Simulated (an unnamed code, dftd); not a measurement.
Species: C₃H₆O, charge 0, singlet. C3H6O (SMILES C(C=C)O).
B3LYP-D3(BJ)/def2-TZVP minimum from the unnamed code:
```
C
C 1 1.3271
H 2 1.0825 1 121.90
H 2 1.0847 3 116.79 1 179.46
H 1 1.0863 2 120.26 3 -1.03
C 1 1.4963 5 115.57 2 178.75
H 6 1.0922 1 110.53 5 60.03
H 6 1.0967 7 107.77 1 -120.37
O 6 1.4280 7 105.02 8 -118.62
H 9 0.9640 6 107.86 7 -175.79
```
Charge 0, spin multiplicity 1.

Property: enthalpy of formation at 298 K (by atomisation, with harmonic B3LYP-D3(BJ) thermal terms and the atoms' measured values of the G2/97 table; no spin-orbit terms), in kJ/mol. Radicals and triplets start from unrestricted determinants; spin-orbit coupling is neglected. Cores are frozen in correlated methods. Rows without X2C or -DK are non-relativistic. CBS(X,Y): correlation extrapolated as X^-3, Hartree-Fock from the larger set. A bracket is a step between two methods taken in the basis named. The functionals are non-relativistic, so their misses hold any scalar relativity. 'core' is core correlation in cc-pwCVTZ, 'X2C' scalar relativity in cc-pVTZ-DK, both at CCSD(T). For partners of very few electrons the exact lower level stands in for a higher one.

Measured: -29.8 kcal/mol, -124.5 kJ/mol (CRC Handbook, as tabulated in the package chemicals); atomic spin-orbit terms, which the calculations lack, would raise the computed values.

| level | program | enthalpy of formation at 298 K (kJ/mol) | error against that value |
|---|---|---|---|
| CAM-B3LYP-D3(BJ)/def2-TZVPD | unnamed code + dftd3 | -133.8 | -9.3 |
| wB97M-V/def2-TZVPD | unnamed code | -123.6 | 0.9 |
| CCSD/cc-pVQZ | unnamed code | -17.0 | 107.5 |
| CCSD(T)/cc-pVQZ | unnamed code | -80.0 | 44.5 |
| CCSDT(Q)/cc-pVDZ | unnamed code | 177.2 | 301.7 |
| CCSD(T)/CBS(cc-pVTZ,cc-pVQZ) + [CCSDT(Q) - CCSD(T)]/cc-pVDZ + core + X2C | unnamed code | -132.7 | -8.2 |
